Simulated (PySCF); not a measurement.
Al(H)2(Me)(MeCN) (C₃H₈AlN), SMILES CC#N.[CH3][AlH2] (of its parts, which are bonded in the computed structure), neutral, multiplicity 1. Atoms are numbered in the order given.

```xyz
13

Al    -1.5286     0.4806     0.2622
H     -2.1356    -0.5879     1.2902
H     -2.2023     0.5479    -1.1898
C     -0.7677     2.1523     1.0074
H     -1.5744     2.8316     1.3375
H     -0.1676     2.7106     0.2673
H     -0.1277     1.9701     1.8888
C      2.3827    -1.7767    -0.8803
C      1.1614    -1.0755    -0.5245
N      0.1903    -0.5213    -0.2433
H      3.2548    -1.2264    -0.4963
H      2.4609    -1.8576    -1.9750
H      2.3733    -2.7869    -0.4440
```

Coordinates come from a B3LYP-D3(BJ)/def2-SVP optimisation. The structure was generated by enumeration; whether it is a known compound was not checked.

Level of theory: TDDFT-LC-ωPBE/def2-SVPD (PySCF 2.14.0).

Vertical excitations. Isolated molecule, no solvent.

```
state  energy (eV)  λ (nm)      f                                                                     main pairs
-----  -----------  ------  -----  -----------------------------------------------------------------------------
S1            6.71     185  0.004                                                             HOMO−1→LUMO+1 82 %
S2            6.81     182  0.002                                                               HOMO→LUMO+2 84 %
S3            6.84     181  0.038                                           HOMO→LUMO+1 54 %, HOMO−1→LUMO+2 34 %
S4            7.08     175  0.277                                           HOMO−1→LUMO+2 55 %, HOMO→LUMO+1 31 %
S5            7.37     168  0.066                        HOMO−1→LUMO+4 45 %, HOMO−1→LUMO 31 %, HOMO−1→LUMO+6 9 %
S6            7.47     166  0.028                              HOMO→LUMO+4 49 %, HOMO→LUMO 22 %, HOMO→LUMO+6 9 %
S7            7.60     163  0.042            HOMO→LUMO+3 37 %, HOMO→LUMO 26 %, HOMO→LUMO+5 13 %, HOMO→LUMO+1 9 %
S8            7.75     160  0.040                        HOMO−1→LUMO+3 47 %, HOMO−1→LUMO 25 %, HOMO−1→LUMO+4 8 %
S9            8.00     155  0.001  HOMO−6→LUMO+2 26 %, HOMO−1→LUMO+5 24 %, HOMO−5→LUMO+1 21 %, HOMO−1→LUMO+6 7 %
S10           8.20     151  0.009   HOMO−1→LUMO+5 39 %, HOMO−6→LUMO+2 22 %, HOMO−5→LUMO+1 8 %, HOMO−1→LUMO+6 7 %
T1            6.02     206      0   HOMO−1→LUMO+2 26 %, HOMO−5→LUMO+2 23 %, HOMO−6→LUMO+1 19 %, HOMO→LUMO+1 19 %
T2            6.32     196      0     HOMO−1→LUMO+1 47 %, HOMO→LUMO+2 16 %, HOMO−5→LUMO+1 8 %, HOMO−1→LUMO+4 8 %
T3            6.39     194      0    HOMO→LUMO+1 36 %, HOMO−1→LUMO+2 30 %, HOMO−6→LUMO+1 11 %, HOMO−5→LUMO+2 9 %
T4            6.68     186      0   HOMO→LUMO+2 49 %, HOMO−1→LUMO+4 12 %, HOMO−1→LUMO+1 11 %, HOMO−6→LUMO+2 11 %
```
Triplets are in the Tamm–Dancoff approximation, which puts them higher than full response would, so one can lie above its singlet here.
